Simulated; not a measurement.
`CO[SiH](F)N=C=O` and `CO[SiH](F)O[SiH2]F` differ in one atom or group.

PBE0-D4/def2-TZVP geometries, multiplicity 1. Each molecule was computed in one conformer, which needn't be the lowest.

| property | `CO[SiH](F)N=C=O` |
| --- | --- |
| HOMO–LUMO gap (PBE0/def2-TZVPP) / eV | 9.31 |
| LUMO energy (B3LYP/def2-TZVPP) / eV | 0.11 |
| HOMO–LUMO gap (PBE/def2-TZVPP) / eV | 6.74 |
| HOMO–LUMO gap (ωB97M-V/def2-TZVPP) / eV | 13.60 |
| HOMO energy (PBE0/def2-TZVPP) / eV | -8.95 |
| size of the dipole moment (B3LYP/def2-TZVPP) / D | 1.77 |

What does the change do to each property? (Estimate.)

The calculation gave: 
| property | `CO[SiH](F)O[SiH2]F` | shift |
| --- | --- | --- |
| HOMO–LUMO gap (PBE0/def2-TZVPP) / eV | 9.31 | 0.00 |
| LUMO energy (B3LYP/def2-TZVPP) / eV | 0.24 | 0.13 |
| HOMO–LUMO gap (PBE/def2-TZVPP) / eV | 6.82 | 0.08 |
| HOMO–LUMO gap (ωB97M-V/def2-TZVPP) / eV | 13.41 | -0.19 |
| HOMO energy (PBE0/def2-TZVPP) / eV | -8.82 | 0.13 |
| size of the dipole moment (B3LYP/def2-TZVPP) / D | 1.58 | -0.19 |

Dipoles are sizes alone; their direction can turn.

B3LYP here is the variant with VWN-RPA as its local correlation; programs differ in this.

Positive LUMOs are unbound, so they and the gaps depend on the basis.

Wall times of runs on species here (11 to 13 atoms): B97M-V/def2-TZVPP single point, 12 s; PBE0-D4/def2-TZVPP single point (2 runs), 3 to 27 s each; PBE0-D4/def2-TZVP vibrational analysis, 68 s; PBE0-D4/def2-TZVP relaxation (2 runs), 76 to 95 s each. They ran on one NVIDIA H100 GPU, with 2 threads of AMD EPYC 7R13. The hosts and some GPUs were shared with other jobs. The program was a development build.
